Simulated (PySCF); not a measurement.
# Vertical excitation energies

C2H8OSSi2.
Numbering: `[CH3:1][C:2](=[S:3])[SiH2:4][O:5][SiH3:6]` (hydrogens: H7, H8, H9 on C1; H10, H11 on Si4; H12, H13, H14 on Si6)

Level of theory: TDDFT CAM-B3LYP/def2-SVPD, vertical, gas phase, core orbitals frozen in the response in PySCF. One conformer (not necessarily the lowest) at the GFN2-xTB geometry, without solvent, vibrations or thermal averaging. Torsions of this conformer, `[CH3:1][C:2](=[S:3])[SiH2:4][O:5][SiH3:6]`: C1–C2–Si4–O5 -12°, C2–Si4–O5–Si6 180°.

Problem. Predict the UV-vis stick spectrum at this level.

Solution. 

```csv
state,E (eV),E (kJ/mol),λ (nm),f,|μ| (D),"main configurations (H = HOMO, L = LUMO)"
S1,2.16,208,575.2,0.0000,0.07,H→L (99%)
S2,5.40,521,229.8,0.043,1.45,"H-3→L (35%), H-1→L (27%), H-4→L (23%)"
S3,5.41,522,229.1,0.087,2.06,"H-1→L (50%), H-3→L (15%), H-4→L (12%)"
S4,6.01,580,206.2,0.066,1.70,"H→L+1 (48%), H→L+3 (23%), H→L+2 (12%)"
S5,6.15,594,201.6,0.109,2.16,"H→L+3 (34%), H→L+1 (18%), H→L+2 (14%)"
S6,6.46,623,191.9,0.076,1.77,"H-2→L (67%), H-3→L (17%)"
S7,6.54,631,189.5,0.028,1.06,"H→L+4 (47%), H→L+6 (16%), H→L+8 (14%)"
S8,6.91,666,179.5,0.0035,0.37,"H-6→L (52%), H-4→L (24%), H-3→L (12%)"
```

Triplets, Tamm–Dancoff:

```tsv
state	E (eV)	λ (nm)	main configurations (H = HOMO, L = LUMO)
T1	1.65	750.6	H→L (98%)
T2	3.05	407.0	H-1→L (87%)
T3	4.77	259.9	H-3→L (43%), H-4→L (40%), H-2→L (11%)
```

The lowest singlet lies at 2.16 eV (575 nm, visible) and is dark (f under 0.0005); its leading configuration is HOMO→LUMO (99%). The strongest level in the table is S5 at 6.15 eV (202 nm, f = 0.109). S1 has the pattern of n→π* at C=S. Weighted by f, the mean energy of these states is 5.98 eV. The listed states span 4.75 eV, and the widest gap between neighbours is 3.24 eV (S1 to S2). Of the 8 states listed, 6 reach f = 0.01 and 1 stays under 0.0005. S1 lies in the visible range (380 to 750 nm), at 575 nm, dark in the vertical dipole picture (f under 0.0005); light of that wavelength is yellow-green, and its complementary colour is violet; a Tamm–Dancoff triplet lies at 407 nm, without intensity as long as spin–orbit coupling is left out. Only the lowest 8 singlets were computed, as vertical energies without vibronic structure.

Time and hardware: the TDDFT CAM-B3LYP/def2-SVPD run behind this (14 atoms in its input) took 73 s of wall time on one thread of Arm Neoverse N1, with a peak memory of 0.91 GiB. The host was shared, so the time is rough.
